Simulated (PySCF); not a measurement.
Intended: C4H11S (SMILES CC[SH+]CC), charge +1, singlet, geometry from GFN2-xTB, MP2/STO-3G (PySCF).

PySCF was given this input:
```python
from pyscf import gto, scf, mp

mol = gto.Mole()
mol.atom = '''
    C     2.65163422    0.28788914   -0.44377331
    C     1.45655894   -0.59043828   -0.13844272
    S     0.01153665    0.44851711    0.34251951
    C    -1.41186711   -0.69933529    0.10754334
    C    -2.70156834    0.08552028   -0.00850924
    H     3.50740215   -0.34707671   -0.66143455
    H     2.47361898    0.92006945   -1.31035978
    H     2.90962860    0.91585434    0.40501598
    H     1.16950649   -1.19937000   -0.99441373
    H     1.65071370   -1.23236994    0.72069614
    H    -0.11452144    1.09570859   -0.84108413
    H    -1.22128642   -1.30277740   -0.77869692
    H    -1.41868801   -1.33682820    0.99153925
    H    -3.53222768   -0.61292782   -0.07986711
    H    -2.86573338    0.71067169    0.86532440
    H    -2.71154572    0.71095726   -0.89794014
'''
mol.basis = 'sto-3g'
mol.charge = 1
mol.verbose = 4
mol.build()

mf = scf.RHF(mol)
mf.max_cycles = 200
mf.conv_tol = 1e-2
mf.kernel()

pt = mp.MP2(mf)
pt.kernel()
print('E(MP2) = %.10f' % pt.e_tot)
mf.analyze()
```

It wrote (shortened):

```
PySCF version 2.14.0

[INPUT] verbose = 4
[INPUT] num. atoms = 16
[INPUT] num. electrons = 50
[INPUT] charge = 1
[INPUT] spin (= nelec alpha-beta = 2S) = 0
[INPUT] symmetry False subgroup None
[INPUT] Mole.unit = angstrom
[INPUT] Symbol           X                Y                Z      unit          X                Y                Z       unit  Magmom
[...]
nuclear repulsion = 245.131713350146
number of shells = 28
number of NR pGTOs = 120
number of NR cGTOs = 40
basis = sto-3g
ecp = {}

******** <class 'pyscf.scf.hf.RHF'> ********
method = RHF
initial guess = minao
damping factor = 0
level_shift factor = 0
DIIS = <class 'pyscf.scf.diis.CDIIS'>
diis_start_cycle = 1
diis_space = 8
diis_damp = 0
SCF conv_tol = 0.01
SCF conv_tol_grad = None
SCF max_cycles = 50
direct_scf = True
direct_scf_tol = 1e-13
<class 'pyscf.scf.hf.RHF'> does not have attributes  max_cycles
Set gradient conv threshold to 0.1
Initial guess from minao.
init E= -549.668201853844
[...]
cycle= 1 E= -549.008711898046  delta_E= 0.659  |g|= 0.286  |ddm|= 4.46
[...]
cycle= 2 E= -549.042427104603  delta_E= -0.0337  |g|= 0.0744  |ddm|= 0.491
[...]
cycle= 3 E= -549.044676741022  delta_E= -0.00225  |g|= 0.0211  |ddm|= 0.135
[...]
Extra cycle  E= -549.044869818781  delta_E= -0.000193  |g|= 0.00624  |ddm|= 0.0359
converged SCF energy = -549.044869818781

******** <class 'pyscf.mp.mp2.RMP2'> ********
nocc = 25, nmo = 40
E(RMP2) = -549.291939792272  E_corr = -0.247069973491037
E(SCS-RMP2) = -549.319686243285  E_corr = -0.274816424503419
E_corr(same-spin) = -0.0250010119451832
E_corr(oppo-spin) = -0.222068961545853
E(MP2) = -549.2919397923
**** SCF Summaries ****
Total Energy =                        -549.044869818781308
Nuclear Repulsion Energy =             245.131713350145674
One-electron Energy =                -1230.195450818216614
Two-electron Energy =                  436.018867649289689
Two-electron Coulomb Energy =          485.486646087835311
DFT Exchange-Correlation Energy =      -49.467778438545622
HOMO-LUMO gap [eV] =                    20.385900895603449
**** MO energy ****
[...]
 ** Mulliken pop on meta-lowdin orthogonal AOs  **
 ** Mulliken pop  **
[...]
 ** Mulliken atomic charges  **
charge of    0C =     -0.10408
charge of    1C =     -0.07047
charge of    2S =      0.58723
charge of    3C =     -0.07056
charge of    4C =     -0.10412
charge of    5H =      0.07767
charge of    6H =      0.05368
charge of    7H =      0.06177
charge of    8H =      0.07522
charge of    9H =      0.08370
charge of   10H =      0.05784
charge of   11H =      0.07524
charge of   12H =      0.08377
charge of   13H =      0.07774
charge of   14H =      0.06175
charge of   15H =      0.05362

WARN: System has nonzero charge 1; the dipole moment is origin-dependent.
Location of origin: [0. 0. 0.]

Dipole moment(X, Y, Z, Debye): -0.04790, -0.36243, -0.67821
```

Problem. Find the mistake and give the fix.

Solution. mf.max_cycles is no attribute (max_cycle is), and conv_tol is loose. The run ends without an error, but with the wrong result: -549.29194 Eh against -549.29173 Eh for the correct input (-0.131 kcal/mol). Signs: MP2 correlation energy -0.2471 Eh in place of -0.2468 Eh. Mend: drop both lines.
```diff
 mf = scf.RHF(mol)
-mf.max_cycles = 200
-mf.conv_tol = 1e-2
 mf.kernel()
```
